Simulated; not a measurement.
Relaxation path of [GeF4]+ (intended: bonds F1–Ge2, Ge2–F3, Ge2–F4, Ge2–F5) (positions of Ge2 and F3 exchanged). Method: B3LYP (VWN5)/def2-TZVP, unrestricted as run.

```xyz
5

F      1.2756    -1.0800    -0.0854
Ge     0.5947     1.5641    -0.0064
F     -0.0011    -0.0003    -0.0007
F     -1.0088    -0.2182    -1.3179
F     -0.8604    -0.2656     1.4105
```
Charge +1, spin multiplicity 2.

Energy above the end point at the optimiser's evaluations (trial steps that it rejected included):

(evaluation, kcal/mol): (1, 226.31); (3, 166.81); (5, 152.95); (6, 148.38); (8, 142.55); (10, 127.85); (12, 89.52); (14, 13.58); (16, 1.29); (17, 0.07); (19, 0.00); (21, 0.00)

Distances along the way (Å):

```tsv
evaluation	Ge2–F5	Ge2–F4	F1–Ge2
1	2.73	2.73	2.73
5	2.79	2.93	2.77
9	2.24	2.45	1.99
13	1.87	1.63	1.75
17	1.66	1.66	1.78
21	1.66	1.66	1.79
```

Outcome: the intended bonds are there; minimum (C2v). <S²> = 0.76.
